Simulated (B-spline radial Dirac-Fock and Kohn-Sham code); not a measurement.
Level of theory: ΔSCF Dirac-Fock with Breit, self-energy and vacuum polarisation, finite nucleus, configuration average; a radial atomic solver. No correlation.

Q: An atom or ion in its tabulated ground configuration has these computed binding energies (the last is its least bound level). Which is it?

| level | binding energy (eV) |
| --- | --- |
| 1s | 142425.2 |
| 2s | 30788.2 |
| 3s | 10799.2 |
| 3p1/2 | 10395.3 |
| 3d3/2 | 8441.6 |
| 3d5/2 | 8179.5 |
| 4p | 4693.3 |

A: Es⁶⁴⁺: Z = 99 with 35 electrons, [Ar] 3d10 4s2 4p5. The hydrogen-like estimate √(E/Ry) = 102.3 for the K level lies 3.3 above Z (screening lowers it, relativity raises it); the outermost level, at 4693.3 eV, points to the charge.

Q: An atom or ion in its tabulated ground configuration has these computed binding energies (the last is its least bound level). Which is it?

| level | binding energy (eV) |
| --- | --- |
| 1s | 104502.8 |
| 3p3/2 | 4361.5 |
| 3d5/2 | 3679.8 |
| 4p3/2 | 1434.8 |
| 4f5/2 | 837.3 |
| 5s | 749.4 |
| 5p | 656.3 |

A: Ra²³⁺: Z = 88 with 65 electrons, [Kr] 4d10 4f14 5s2 5p3. The hydrogen-like estimate √(E/Ry) = 87.6 for the K level lies 0.4 below Z (screening lowers it, relativity raises it); the outermost level, at 656.3 eV, points to the charge.

Q: An atom or ion in its tabulated ground configuration has these computed binding energies (the last is its least bound level). Which is it?

```
level  binding energy (eV)
   1s             129969.4
   2s              28666.2
2p1/2              27838.2
2p3/2              23359.7
   3s              10612.0
3p1/2              10254.9
   3d               8495.0
```

A: Am⁶⁹⁺: Z = 95 with 26 electrons, [Ar] 3d8. The hydrogen-like estimate √(E/Ry) = 97.7 for the K level lies 2.7 above Z (screening lowers it, relativity raises it); the outermost level, at 8495.0 eV, points to the charge.
